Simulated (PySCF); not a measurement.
wavenumber (cm⁻¹), absorption (km/mol per cm⁻¹) and a bar:
```
        0      0.005 
       25      0.006 
       51      0.006 
       76      0.008 
      101      0.009 
      127      0.011 
      152      0.015 
      178      0.021 
      203      0.038 
      228      0.058 #
      254      0.047 #
      279      0.063 #
      304      0.106 #
      330      0.228 ###
      355      0.711 #########
      381      1.634 ####################
      406      0.492 ######
      431      0.178 ##
      457      0.088 #
      482      0.053 #
      507      0.035 
      533      0.025 
      558      0.019 
      584      0.015 
      609      0.013 
      634      0.011 
      660      0.010 
      685      0.009 
      710      0.008 
      736      0.007 
      761      0.007 
      787      0.007 
      812      0.007 
      837      0.007 
      863      0.007 
      888      0.008 
      913      0.008 
      939      0.009 
      964      0.010 
      990      0.011 
     1015      0.013 
     1040      0.015 
     1066      0.018 
     1091      0.022 
     1116      0.028 
     1142      0.038 
     1167      0.052 #
     1192      0.079 #
     1218      0.131 ##
     1243      0.257 ###
     1269      0.680 ########
     1294      2.411 ##############################
     1319      1.372 #################
     1345      0.415 #####
     1370      0.183 ##
     1395      0.102 #
     1421      0.064 #
     1446      0.044 
     1472      0.032 
     1497      0.025
```

This is the computed harmonic infrared spectrum of singlet POI, Lorentzian lines of 37 cm⁻¹ full width. Level of theory: PySCF, PBE0, basis P def2-TZVP, O def2-TZVP, I def2-TZVP with ECP28 (scalar-relativistic core potentials, no spin–orbit coupling, density fitting).

Problem. Which bands make it up, and how are they assigned?

Solution. In Cs symmetry, counting bands above 1 % of the strongest: 221 cm⁻¹ (a', mixed, 2.1 km/mol); 377 cm⁻¹ (a', mixed, 98 km/mol); 1301 cm⁻¹ (a', stretch, 159 km/mol).

Other isomers or separated fragments may lie lower.

Time and hardware: the PySCF run behind this (3 atoms in its input) took 25 s of wall time on 4 threads (processor not recorded).
